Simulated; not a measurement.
Isolated molecules relaxed with PBE0-D4/def2-TZVP; ΔE leaves out vibrations. CCSD(T)/CBS adds triple-zeta CCSD(T) − MP2 to the extrapolated MP2 energy (def2 sets, frozen cores). Functionals use def2-TZVPP. Elements past krypton have def2 core potentials. For In outer-core shells are correlated without core-valence functions, which leaves a few kJ/mol of doubt a bond. One conformer a species, not always the lowest.

Consider the redistribution: `C[S][Al]([F])[F]` + `[SiH3][O][In]([Cl])[Cl]` → `C[S][Al]([F])[Cl]` + `[F][In]([Cl])[O][SiH3]`.

`C[S][Al]([F])[F]`:

Z-matrix (Å, degrees):
```
C
S 1 1.828
H 1 1.088 2 112.1
H 1 1.089 2 108.4 3 120.8
H 1 1.089 2 108.1 3 -120.6
Al 2 2.143 1 100.8 3 -2.5
F 6 1.642 2 120.3 1 0.4
F 6 1.637 2 120.9 1 -179.7
```

`[SiH3][O][In]([Cl])[Cl]`:

```xyz
8

Si    0.306    0.549    1.392
O    -0.433   -0.481    0.355
In   -0.471   -0.773   -1.573
Cl    0.781    0.568   -2.954
Cl   -1.782   -2.465   -2.381
H     1.111    1.566    0.658
H     1.208   -0.214    2.295
H    -0.721    1.249    2.207
```

`C[S][Al]([F])[Cl]`:

Cartesian coordinates in Å:
```
C 0.665 1.169 -0.499
S -1.033 0.499 -0.590
Al -0.826 -1.314 0.539
F 0.634 -1.702 1.186
Cl -2.433 -2.594 0.834
H 1.328 0.524 0.073
H 1.046 1.269 -1.514
H 0.620 2.149 -0.029
```

`[F][In]([Cl])[O][SiH3]`:

Cartesian coordinates in Å:
```
F -0.106 -2.386 -1.352
In -0.369 -0.504 -1.703
Cl -0.935 0.195 -3.798
O -0.124 0.692 -0.187
Si 0.289 0.529 1.393
H 1.616 -0.130 1.533
H -0.719 -0.285 2.126
H 0.349 1.888 1.989
```

CCSD(T)/CBS gives +83.2 kJ/mol.

Question: Another level gave +81.9 kJ/mol. Which?
A. RPA@PBE/def2-TZVPP
B. B97M-V/def2-TZVPP
C. BHLYP-D4/def2-TZVPP
D. PBE/def2-TZVPP

Answer: A. RPA@PBE/def2-TZVPP 81.9, BHLYP-D4 87.5, PBE 73.4, B97M-V 77.8 kJ/mol.

Largest T1 diagnostic among the species: 0.015.

From BLYP to BHLYP (50 % exact exchange), in def2-TZVPP and without D4, ΔE moves by +10.5 kJ/mol. At CCSD(T), def2-SVP lies −3.1 kJ/mol from the extrapolated value and def2-TZVPP +1.3 kJ/mol.

CCSD(T)/CBS has its own doubt, a few kJ/mol and more with outer-core shells, so smaller differences from it don't rank the levels.

Wall times of runs on species here (8 atoms): PBE0-D4/def2-TZVPP single point (4 runs), 3.8 to 15 s each; BHLYP-D4/def2-TZVPP single point (4 runs), 3.9 to 12 s each; CCSD(T)/def2-SVP single point (4 runs), 4 to 8.5 s each; PBE0-D4/def2-TZVP relaxation (4 runs), 54 s to 4.9 min each; PBE0-D4/def2-TZVP vibrational analysis (4 runs), 2.3 to 4.4 min each; CCSD(T)/def2-TZVPP single point (4 runs), 1.7 to 4.2 min each. They ran on 2 to 4 threads of Arm Neoverse V2 (where recorded). Some hosts were shared with other jobs. The program was a development build.
